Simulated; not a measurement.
Values are calculated unless marked as measured or tabulated.
All-electron atom: Fm IX in [Hg] 5f8 6p4 (not the ground configuration). Code: a radial shooting solver on a logarithmic mesh with Libxc functionals. Model: non-relativistic Kohn-Sham, PBE, spin-polarised, spherical densities, point nucleus; open shells are filled with parallel spins first (spin-orbit coupling, left out, can overturn this in heavy ions); relativity is left out, which matters for an element this heavy.

Unscreened Slater integrals over Kohn-Sham orbitals (hartree). They are taken over the spin-up orbitals.

integral     value
F0(6p,6p)  0.62192
F2(6p,6p)  0.34553
F0(6p,5f)  0.72424
F2(6p,5f)  0.29479
G2(6p,5f)  0.13460
G4(6p,5f)  0.11036
F0(6p,6s)  0.64227
G1(6p,6s)  0.44934
F0(5f,5f)   1.0028
F2(5f,5f)  0.51514
F4(5f,5f)  0.34328
F6(5f,5f)  0.25479
F0(5f,6s)  0.76297
G3(5f,6s)  0.14739
F0(6s,6s)  0.66568

Derived for the open shells (J is the average intra-shell exchange parameter used in DFT+U). 5f: F4/F2 = 0.666, F6/F2 = 0.495, J = (286 F2 + 195 F4 + 250 F6)/6435 = 0.04320 hartree. 6p: J = F2/5 = 0.06911 hartree.

Time and hardware: the run behind this took 0.18 s (wall time) on one thread (processor not recorded).
